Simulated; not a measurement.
Total energies of BC₅ (the lowest doublet isomer of a short search) from the program at PBE0-D4/def2-TZVPD, gas phase (1 Eh = 27.2114 eV = 2625.5 kJ/mol). The reference geometry is relaxed at PBE-D4/def2-SVP.

```xyz
6

B     0.023   -0.748   -0.734
C     0.396   -0.263    0.995
C    -0.584    0.406   -1.454
C    -0.414    0.978   -0.295
C     0.614   -1.428    0.453
C    -0.035    1.054    1.036
```

```
                state                     geometry  energy (Eh)
     charge 0 doublet                    reference   -214.83592
    charge -1 singlet                    reference   -214.95493
    charge -1 singlet  relaxed at PBE-D4/def2-SVPD   -214.95877
free B atom (doublet)                            –    -24.61833
free C atom (triplet)                            –    -37.80543
```

Q: Work out the vertical electron affinity, to the singlet.

A: E(charge 0 doublet) − E(charge -1 singlet) = -214.83592 − (-214.95493) = 0.11901 Eh = 3.24 eV.

Q: How much does the charge -1 singlet relax, and what is the adiabatic electron affinity?

A: Relaxation: -214.95493 − (-214.95877) = 0.00384 Eh = 0.10 eV. Adiabatic electron affinity: 0.12285 Eh = 3.34 eV, without zero-point energy. 

Q: What is the binding energy per atom against free atoms?

A: Atoms: 1 × (-24.61833) + 5 × (-37.80543) = -213.64548 Eh. Binding: -213.64548 − (-214.83592) = 1.19044 Eh = 32.39 eV, or 5.40 eV for each of 6 atoms (no zero-point energy, no counterpoise term).

The structure comes from a short search, and lower isomers may exist.

Run times: 3 timed runs behind this (PBE0-D4/def2-TZVPD single point; inputs of 6 atoms) needed 1.5 to 3.2 s of wall time each, on 4 threads of Intel Xeon Platinum 8488C. Launch command: `dft run in.yaml --threads 4 --pin off --events-out ev --progress --plain --max-ram 4787MiB`. The hosts were shared, and the program was a development build.
